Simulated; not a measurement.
Results of a calculation; reference values are marked as such.
Bh+, configuration [Rn] 5f14 6d4 7s2 (the NIST ground configuration). Code: a radial shooting solver on a logarithmic mesh with Libxc functionals. Model: Dirac Kohn-Sham, LDA (Slater exchange, VWN5 correlation), spin-unpolarised, spherical densities, finite nucleus; open shells fill j = l - 1/2 first; Fermi nuclear charge, rms radius 5.97 fm (estimated from 0.836 A^(1/3) + 0.57 fm).

Spin-orbit splittings of the eigenvalues, e(l+1/2) - e(l-1/2), with zeta = 2 splitting/(2l+1) and mean radii in bohr:

shell,occ.,splitting (eV),zeta (eV),<r> j=l-1/2,<r> j=l+1/2
2p,6,8381,5588,0.03456,0.04706
3p,6,2005,1337,0.1075,0.1298
3d,10,362.2,144.9,0.1109,0.1171
4p,6,560.6,373.8,0.2447,0.2862
4d,10,94.82,37.93,0.2782,0.2895
4f,14,27.34,7.812,0.2696,0.2750
5p,6,155.0,103.3,0.5075,0.5920
5d,10,22.44,8.976,0.6344,0.6615
5f,14,4.094,1.170,0.8221,0.8445
6p,6,27.80,18.53,1.146,1.401
6d,4,1.823,0.7292,1.990,2.140
6f,0,0.0005589,0.0001597,14.50,14.52
7p,0,2.535,1.690,3.297,4.050

Cost: the run behind this took 0.21 s (wall time) on one thread (processor not recorded).
